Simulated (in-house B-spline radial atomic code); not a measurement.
The outermost shell (largest non-relativistic mean radius) with and without relativity; Dirac values are averaged over j. Computed with a radial B-spline atomic code at the basis-set limit: non-relativistic Hartree-Fock and Dirac-Hartree-Fock, averages of the configuration (point nuclei without relativity, finite nuclei with it).

```json
{"ion": "Mg4+", "configuration": "[He] 2s2 2p4", "outermost shell": "2s", "radius non-relativistic (bohr)": "0.64834", "radius Dirac (bohr)": "0.6468", "radius change (%)": "-0.23727", "level non-relativistic (eV)": "-179.817", "level Dirac (eV)": "-180.26", "spin-orbit splitting (eV)": "-"}
{"ion": "As4+", "configuration": "[Ar] 3d10 4s1", "outermost shell": "4s", "radius non-relativistic (bohr)": "1.7356", "radius Dirac (bohr)": "1.7111", "radius change (%)": "-1.4119", "level non-relativistic (eV)": "-60.913", "level Dirac (eV)": "-61.803", "spin-orbit splitting (eV)": "-"}
{"ion": "Zr4+", "configuration": "[Ar] 3d10 4s2 4p6", "outermost shell": "4p", "radius non-relativistic (bohr)": "1.3304", "radius Dirac (bohr)": "1.3218", "radius change (%)": "-0.64534", "level non-relativistic (eV)": "-80.301", "level Dirac (eV)": "-80.635", "spin-orbit splitting (eV)": "2.017"}
{"ion": "Sn4+", "configuration": "[Kr] 4d10", "outermost shell": "4d", "radius non-relativistic (bohr)": "1.0591", "radius Dirac (bohr)": "1.0653", "radius change (%)": "0.59191", "level non-relativistic (eV)": "-78.275", "level Dirac (eV)": "-77.321", "spin-orbit splitting (eV)": "1.1566"}
{"ion": "Hg4+", "configuration": "[Xe] 4f14 5d8", "outermost shell": "5d", "radius non-relativistic (bohr)": "1.3175", "radius Dirac (bohr)": "1.3317", "radius change (%)": "1.0774", "level non-relativistic (eV)": "-66.319", "level Dirac (eV)": "-64.615", "spin-orbit splitting (eV)": "2.2611"}
{"ion": "Bk4+", "configuration": "[Rn] 5f7", "outermost shell": "6p", "radius non-relativistic (bohr)": "1.6703", "radius Dirac (bohr)": "1.5693", "radius change (%)": "-6.0485", "level non-relativistic (eV)": "-67.147", "level Dirac (eV)": "-72.138", "spin-orbit splitting (eV)": "15.176"}
{"ion": "Lr4+", "configuration": "[Rn] 5f13", "outermost shell": "6p", "radius non-relativistic (bohr)": "1.5503", "radius Dirac (bohr)": "1.4292", "radius change (%)": "-7.8132", "level non-relativistic (eV)": "-72.339", "level Dirac (eV)": "-80.115", "spin-orbit splitting (eV)": "22.041"}
{"ion": "Sg4+", "configuration": "[Rn] 5f14 6d2", "outermost shell": "6d", "radius non-relativistic (bohr)": "1.8424", "radius Dirac (bohr)": "1.8914", "radius change (%)": "2.6609", "level non-relativistic (eV)": "-47.510", "level Dirac (eV)": "-45.172", "spin-orbit splitting (eV)": "1.6539"}
```

Run times: 16 timed runs behind this needed 0.03 to 2.1 s of wall time each (median 0.43 s), on one thread (processor not recorded).
